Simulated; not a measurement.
Values are calculated unless marked as measured or tabulated.
Md4+, configuration [Rn] 5f10.5 7s0.5 (fractional occupations, a model configuration). Code: a radial shooting solver on a logarithmic mesh with Libxc functionals. Model: scalar-relativistic Kohn-Sham, r2SCAN, spin-polarised, spherical densities, finite nucleus; open shells are filled with parallel spins first (spin-orbit coupling, left out, can overturn this in heavy ions); meta-GGA in the generalised Kohn-Sham scheme; Fermi nuclear charge, rms radius 5.89 fm (estimated from 0.836 A^(1/3) + 0.57 fm).

Local quantities along the radius. ELF = 1/(1 + alpha^2) is the electron localisation function; alpha = (tau - tau_W)/tau_unif compares the Pauli kinetic energy density with that of the uniform gas (summed over spins); r v_xc is r times the local exchange-correlation potential of spin up (hartree bohr, multiplicative part alone). tau is taken from the large components.

r (bohr),ELF,alpha,r v_xc
0.0007893,1.000,0.01714,-0.1827
0.001078,1.000,0.02054,-0.2149
0.001461,0.999,0.02551,-0.2544
0.001997,0.999,0.03361,-0.3035
0.002706,0.998,0.04703,-0.3598
0.003697,0.995,0.07254,-0.4255
0.00505,0.985,0.1252,-0.4986
0.006844,0.945,0.2413,-0.5777
0.00935,0.783,0.5258,-0.6285
0.01267,0.468,1.067,-0.5511
0.01731,0.338,1.401,-0.6779
0.02365,0.528,0.9451,-0.8253
0.03205,0.734,0.6018,-1.016
0.04379,0.673,0.6970,-1.085
0.05935,0.381,1.276,-1.021
0.08108,0.480,1.042,-1.256
0.1108,0.701,0.6525,-1.540
0.1501,0.434,1.143,-1.347
0.2051,0.440,1.128,-1.548
0.2779,0.713,0.6339,-1.882
0.3797,0.414,1.190,-1.441
0.5188,0.443,1.121,-1.562
0.7031,0.624,0.7757,-1.768
0.9605,0.456,1.093,-1.581
1.302,0.523,0.9542,-1.464
1.778,0.460,1.083,-1.084
2.429,0.145,2.433,-0.6805
3.293,0.153,2.355,-0.6262
4.498,0.489,1.023,-0.08526
6.096,0.307,1.503,2.575

On this mesh the ELF has minima near r = 0.017, 0.070, 0.17, 0.44, 0.96, 2.8 bohr, which separate the shells, and maxima near 0.037 (0.74), 0.11 (0.70), 0.28 (0.71), 0.70 (0.62), 1.5 (0.54).

Self-consistent cycle (total energy in hartree, residual of the potential): 1: -35562.99378, 3e+01; 2: -35600.01169, 1e+01; 3: -35608.81159, 2e+00; 4: -35608.75048, 1e+00; 5: -35609.00513, 3e-01; 6: -35609.07462, 6e-02; 7: -35609.07718, 7e-03; 8: -35609.07760, 2e-03; 9: -35609.07763, 3e-04; 10: -35609.07764, 1e-04; 11: -35609.07764, 1e-05; 12: -35609.07764, 4e-06.

Run time: the calculation behind this took 0.32 s on one thread (processor not recorded).
